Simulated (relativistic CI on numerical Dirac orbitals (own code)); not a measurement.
## Energy levels of Bk8+

Calculated at this level of theory: Dirac-Coulomb-Breit CI, orbitals from a KLI potential per configuration, model QED (radiative potential, 1s self-energy scaled to tabulated hydrogen-like ionisation energies), unscaled Slater integrals (own radial code, finite nucleus).

Configurations in the expansion (outside the closed core [Xe] 4f14 5d10 6s2): 5f6 6p3. The list is cut by size and lacks configurations that can hold low levels.

```tsv
No.	Configuration	Term	J	E (cm⁻¹)	%	Landé g	jj configuration (%)
1	5f6 6p3	8D°	3/2	0.0	41	2.661	5f5/2^4 5f7/2^2 6p3/2 (28)
2	5f6 6p3	8D°	5/2	4793.2	34	1.959	5f5/2^5 5f7/2 6p3/2 (39)
3	5f6 6p3	10F°	7/2	9734.3	34	1.713	5f5/2^4 5f7/2^2 6p3/2 (49)
4	5f6 6p3	10F°	9/2	14070.8	37	1.592	5f5/2^4 5f7/2^2 6p3/2 (38)
5	5f6 6p3	8G°	15/2	16607.6	42	1.464	5f5/2^3 5f7/2^3 6p3/2 (33)
6	5f6 6p3	10F°	11/2	16905.1	37	1.526	5f5/2^3 5f7/2^3 6p3/2 (37)
7	5f6 6p3	10F°	13/2	17693.1	34	1.489	5f5/2^3 5f7/2^3 6p3/2 (36)
8	5f6 6p3	6G°	3/2	21001.4	17	1.086	5f5/2^6 6p3/2 (51)
9	5f6 6p3	8F°	1/2	22731.5	55	3.372	5f5/2^5 5f7/2 6p3/2 (52)
10	5f6 6p3	6G°	5/2	25729.4	25	1.192	5f5/2^5 5f7/2 6p3/2 (48)
11	5f6 6p3	8F°	3/2	26390.1	54	1.807	5f5/2^4 5f7/2^2 6p3/2 (44)
12	5f6 6p3	8F°	5/2	28878.2	42	1.620	5f5/2^4 5f7/2^2 6p3/2 (37)
13	5f6 6p3	6G°	7/2	30008.9	24	1.280	5f5/2^4 5f7/2^2 6p3/2 (48)
14	5f6 6p3	6G°	3/2	30637.7	16	1.447	5f5/2^5 5f7/2 6p3/2 (31)
15	5f6 6p3	8F°	7/2	31214.0	28	1.533	5f5/2^4 5f7/2^2 6p3/2 (37)
16	5f6 6p3	6F°	9/2	32928.3	17	1.295	5f5/2^5 5f7/2 6p3/2 (37)
17	5f6 6p3	8F°	9/2	34654.1	19	1.432	5f5/2^3 5f7/2^3 6p3/2 (40)
18	5f6 6p3	6F°	1/2	34783.5	33	0.834	5f5/2^5 5f7/2 6p3/2 (44)
19	5f6 6p3	6K°	11/2	36842.4	11	1.089	5f5/2^5 5f7/2 6p3/2 (45)
20	5f6 6p3	8D°	5/2	37192.0	17	1.456	5f5/2^4 5f7/2^2 6p3/2 (37)
21	5f6 6p3	6K°	13/2	39146.7	14	1.066	5f5/2^5 5f7/2 6p3/2 (48)
22	5f6 6p3	6K°	9/2	39315.3	26	0.840	5f5/2^4 5f7/2^2 6p3/2 (44)
23	5f6 6p3	8F°	11/2	39443.8	21	1.274	5f5/2^3 5f7/2^3 6p3/2 (34)
24	5f6 6p3	4I°	15/2	40621.5	12	1.160	5f5/2^5 5f7/2 6p3/2 (59)
25	5f6 6p3	6F°	1/2	41513.2	26	1.027	5f5/2^4 5f7/2^2 6p3/2 (38)
26	5f6 6p3	6F°	3/2	41563.6	22	1.287	5f5/2^4 5f7/2^2 6p3/2 (68)
27	5f6 6p3	6F°	5/2	41742.1	13	1.286	5f5/2^5 5f7/2 6p3/2 (56)
28	5f6 6p3	6F°	7/2	42110.9	12	1.235	5f5/2^4 5f7/2^2 6p3/2 (37)
29	5f6 6p3	8F°	13/2	43150.1	35	1.367	5f5/2^4 5f7/2^2 6p3/2 (48)
30	5f6 6p3	6F°	11/2	43253.1	14	1.179	5f5/2^4 5f7/2^2 6p3/2 (70)
```

Energies count from the lowest computed level; ° marks odd parity. Filled j subshells are mostly left out of the jj labels.

The mean weight of the leading LS term, summed over parents, in these 30 levels is 27 %, and that of the leading jj configuration (from the same eigenvectors) 44 %, so jj coupling describes them better and the LS labels are nominal.

At this charge configurations can still be misplaced by up to about 7 % of their energy. Terms inside the open d or f shell come out 10 to 20 % too wide with unscaled integrals. Levels and lines within the n = 5 or 6 shells can be off by up to 10 % or somewhat more, and those that change n by about 2 %, since core polarisation is missing.

LS names give the leading component of a level, which can be under half, so a name can repeat, a term be missing and a line seem to break the LS rules.

The run behind this needed 27 s of wall time on one thread (processor not recorded).
